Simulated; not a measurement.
The numbers below are computed, except where a source is named.
Species: Cf2+. Configuration: [Xe] 4f14 5d10 5f10 6p6 6d2 (not the ground configuration). Level of theory: scalar-relativistic Kohn-Sham, PBE, spin-polarised, spherical densities, point nucleus; open shells are filled with parallel spins first (spin-orbit coupling, left out, can overturn this in heavy ions) (a radial shooting solver on a logarithmic mesh with Libxc functionals).

Normalised radial functions P(r) = r R(r), r in bohr:

r         6p down
0.001107   0.0034
0.001289   0.0043
0.001501   0.0055
0.001747   0.0069
0.002034   0.0088
0.002368   0.0111
0.002779   0.0142
0.003235   0.0178
0.003766   0.0224
0.004384   0.0281
0.005104   0.0350
0.005942   0.0435
0.006917   0.0536
0.008117   0.0663
0.00945    0.0803
0.011      0.0962
0.01281    0.1136
0.01491    0.1317
0.01736    0.1494
0.02021    0.1647
0.02371    0.1756
0.0276     0.1775
0.03214    0.1674
0.03741    0.1418
0.04355    0.0981
0.0507     0.0362
0.05903   -0.0401
0.06927   -0.1260
0.08064   -0.1973
0.09388   -0.2393
0.1093    -0.2331
0.1272    -0.1669
0.1481    -0.0442
0.1724     0.1112
0.2023     0.2616
0.2356     0.3366
0.2742     0.3025
0.3192     0.1501
0.3717    -0.0844
0.4327    -0.3245
0.5037    -0.4778
0.5911    -0.4678
0.6881    -0.2768
0.8011     0.0441
0.9326     0.4054
1.086      0.7123
1.264      0.8978
1.471      0.9382
1.727      0.8438
2.01       0.6724
2.34       0.4770
2.724      0.3012
3.172      0.1678
3.692      0.0811
4.298      0.0333
5.044      0.0107
5.872      0.0029
6.836      0.0006
7.958      0.0001

6p down: eigenvalue -42.394 eV, 4 radial nodes at r = 0.0546, 0.155, 0.353, 0.786 bohr, <r> = 1.60 bohr, 90 % of the charge inside 2.31 bohr.

The calculation behind this needed 0.37 s (wall time) on one thread (processor not recorded).
